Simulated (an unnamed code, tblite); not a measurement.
Forces on trans-[Ni(H2O)2(en)2]2+ (C4H20N4NiO2²⁺) at its r2SCAN-D4/def2-SVP geometry. Charge 2, multiplicity 3.

The xTB rows come from tblite. Single mean-field runs in def2-TZVP are fitted with def2-universal-jkfit.

GFN1-xTB (tblite), largest force 0.70 eV/Å:

```xyz
31
positions Å, forces eV/Å
C    -1.030    2.688    0.545   -0.480    0.083    0.220
C     0.421    2.730    0.980    0.441    0.283   -0.117
C     0.577   -2.873   -0.074   -0.122   -0.328    0.406
C     0.031   -2.547   -1.449    0.163   -0.037   -0.509
N    -1.178    1.669   -0.524   -0.230    0.280   -0.467
N     0.840    1.362    1.374    0.190    0.036    0.553
N     1.214   -1.655    0.487    0.555   -0.141    0.121
N    -0.875   -1.376   -1.337   -0.521   -0.173   -0.214
Ni    0.000    0.000    0.000    0.000    0.000    0.001
O     1.441    0.585   -1.500    0.477    0.196   -0.478
O    -1.443   -0.584    1.498   -0.455   -0.194    0.486
H     2.284    1.046   -1.362   -0.334   -0.173   -0.018
H     1.388    0.448   -2.459   -0.011    0.027    0.360
H    -1.306   -1.184    2.249   -0.019    0.217   -0.296
H    -2.370   -0.307    1.569    0.344   -0.075   -0.052
H    -0.793    2.048   -1.395   -0.113    0.047    0.349
H    -2.171    1.521   -0.724    0.282    0.183    0.219
H    -1.365    3.686    0.219    0.104   -0.265   -0.159
H    -1.672    2.393    1.392    0.159   -0.025   -0.217
H     1.060    3.056    0.141   -0.138   -0.166    0.163
H     0.560    3.460    1.794   -0.037   -0.324   -0.008
H     0.439    1.148    2.293    0.080    0.243   -0.265
H     1.853    1.341    1.524   -0.326    0.206   -0.108
H     2.117   -1.513    0.022   -0.291   -0.213    0.073
H     1.453   -1.812    1.471   -0.166   -0.136   -0.338
H     1.277   -3.723   -0.127    0.040    0.324    0.009
H    -0.243   -3.171    0.600    0.174    0.160   -0.130
H     0.855   -2.278   -2.131   -0.196    0.031    0.183
H    -0.474   -3.425   -1.883   -0.106    0.265    0.157
H    -1.759   -1.684   -0.918    0.326   -0.078   -0.155
H    -1.134   -1.050   -2.273    0.212   -0.253    0.229
```

GFN2-xTB (tblite), largest force 0.76 eV/Å:

```
C -0.552 -0.105 0.002
C 0.563 0.030 -0.024
C 0.019 -0.113 0.552
C -0.028 0.188 -0.530
N -0.312 0.597 -0.129
N 0.185 0.491 0.433
N 0.366 -0.569 0.066
N -0.246 -0.518 -0.376
Ni 0.001 0.000 0.001
O 0.514 0.210 -0.517
O -0.492 -0.208 0.524
H -0.301 -0.147 0.070
H -0.085 -0.015 0.317
H 0.065 0.175 -0.277
H 0.302 -0.016 -0.115
H 0.078 -0.010 0.143
H 0.132 -0.010 0.159
H 0.126 -0.213 -0.015
H 0.201 0.049 -0.192
H -0.196 -0.100 0.177
H -0.078 -0.211 -0.105
H -0.083 0.048 -0.129
H -0.136 0.046 -0.147
H -0.142 -0.016 -0.075
H -0.164 -0.003 -0.125
H -0.077 0.233 -0.036
H 0.173 0.103 -0.198
H -0.179 -0.051 0.212
H 0.029 0.190 0.156
H 0.148 -0.022 0.063
H 0.169 -0.033 0.114
```

PBE-D4/def2-TZVP (unnamed code), largest force 0.28 eV/Å:

```
C -0.118 0.187 0.170
C 0.067 0.268 -0.043
C -0.079 -0.267 0.033
C 0.130 -0.188 -0.161
N -0.077 0.048 -0.145
N 0.068 -0.022 0.151
N 0.158 -0.009 0.053
N -0.155 -0.015 -0.066
Ni -0.001 0.001 0.000
O 0.094 0.038 -0.076
O -0.067 -0.037 0.086
H 0.161 0.105 0.095
H -0.069 -0.072 -0.210
H 0.091 -0.147 0.141
H -0.207 0.111 -0.034
H 0.059 -0.007 -0.026
H -0.041 -0.059 0.036
H 0.029 -0.058 0.002
H 0.037 0.025 -0.056
H -0.038 -0.016 0.059
H -0.016 -0.053 -0.034
H -0.054 -0.031 0.019
H 0.050 -0.023 -0.057
H 0.019 0.036 -0.051
H -0.048 0.023 0.058
H -0.027 0.059 -0.005
H 0.057 0.013 -0.042
H -0.056 -0.021 0.039
H 0.014 0.052 0.037
H -0.020 0.002 0.063
H 0.041 0.058 -0.035
```

Wall-clock times with 31 atoms in the input: PBE-D4/def2-TZVP single point in the unnamed code, 3.7 s on one NVIDIA H100 GPU, with 2 threads of AMD EPYC 7R13. The times give a sense of scale. The hosts and some GPUs were shared, and the unnamed code was a development build.
